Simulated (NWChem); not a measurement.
# GaNH₅Cl; SMILES of its parts N.[Cl][GaH2]

```xyz
8

Ga    -0.5537    -0.4212     0.0000
H     -1.1043    -0.8646     1.4062
H     -1.1043    -0.8646    -1.4062
Cl     0.2535     1.6656     0.0000
N      1.4047    -1.3164     0.0000
H      1.9101    -0.9883    -0.8228
H      1.4095    -2.3363     0.0000
H      1.9101    -0.9883     0.8228
```
Atoms are numbered in this order, from 1.

Computed with NWChem. All runs use the structure optimised with B3LYP/6-31G* (spherical d). Ions are spin-unrestricted doublets at the neutral geometry; other ion states weren't tried.

| level | vertical ionisation energy, ΔSCF (eV) | −ε(HOMO) (eV) | ΔSCF minus −ε(HOMO) (eV) |
|---|---|---|---|
| B3LYP/def2-TZVP | 9.69 | 7.28 | 2.41 |
| PBE/def2-TZVP | 9.35 | 6.19 | 3.16 |
| Hartree-Fock/def2-TZVP | 9.91 | 10.70 | -0.79 |
| PBE0/def2-TZVP | ___ | ___ | ___ |

Problem. What belongs in the gaps?

Solution. 
- PBE0/def2-TZVP, vertical ionisation energy, ΔSCF (eV): 9.72
- PBE0/def2-TZVP, −ε(HOMO) (eV): 7.53
- PBE0/def2-TZVP, ΔSCF minus −ε(HOMO) (eV): 2.19
